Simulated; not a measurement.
Reactions of H₂SSi, SMILES `[SiH]S`.

Gas-phase electronic energies from the program, PBE0-D4/def2-TZVP geometries. CCSD(T)/CBS adds triple-zeta CCSD(T) − MP2 to the extrapolated MP2 energy (def2 sets, frozen cores). This one scheme is used for every species. Functionals use def2-TZVPP. B3LYP here is the variant with VWN-RPA as its local correlation; programs differ in this. For Ga outer-core shells are correlated without core-valence functions, which leaves a few kJ/mol of doubt a bond. Scalar relativity is left out up to krypton. One conformer a species, not always the lowest.

| reaction | ωB97M-V (kcal/mol) | B2PLYP (kcal/mol) | HF/CBS(def2) (kcal/mol) | B3LYP-D4 (kcal/mol) |
| --- | --- | --- | --- | --- |
| `[SiH]S` + `[AlH2][N]([SiH3])[SiH3]` → `[SiH]N([SiH3])[SiH3]` + `[AlH2][SH]` | -1.4 | -1.0 | -2.5 | -1.0 |
| `[SiH]S` + `[SiH3][N]([SiH3])[GaH2]` → `[SiH3]N([SiH3])[Si]S` + `[GaH3]` | -6.4 | -4.1 | -3.3 | -6.0 |
| `[SiH]S` + dimethylamine → `CN(C)[SiH]` + H₂S | -1.7 | -1.7 | 0.0 | -2.0 |
| `[SiH]S` + `CCB(O)O[SiH3]` → `[SiH]O[SiH3]` + `CCB(O)S` | 11.6 | 11.4 | 11.1 | 11.9 |
| `[SiH]S` + `CCCCC(C)CC` → `CC[Si]S` + `CCCCCC` | -4.2 | -4.8 | -4.3 | -5.0 |
| `[SiH]S` + `FC#CCCCl` → `S[Si]Cl` + `CCC#CF` | -45.6 | -45.4 | -44.5 | -45.4 |
| `[SiH]S` + `CN(C)[Si]F` → `CN(C)[SiH]` + `F[Si]S` | 5.1 | 5.0 | 6.2 | 5.0 |

Question: Give the CCSD(T)/CBS values in the same order. (Best estimate.)

Answer: The calculation gave: -1.4, -3.8, -2.3, 11.5, -3.8, -44.9, 5.1 kcal/mol.

Largest T1 diagnostic: 0.016, for `[SiH]S`.

Wall-clock times of runs on species here (3 to 26 atoms): PBE0-D4/def2-TZVPP single point (21 runs), 0.25 to 22 s each on 2 to 6 threads, plus one NVIDIA H100 GPU for 3 of the runs; PBE0-D4/def2-TZVP vibrational analysis (17 runs), 2.9 s to 7.4 min each on 2 to 4 threads, plus one NVIDIA H100 GPU for one of the runs. They ran on various AMD EPYC, Arm Neoverse and Intel Xeon processors (where recorded). Some hosts and some GPUs were shared, and the program was a development build.
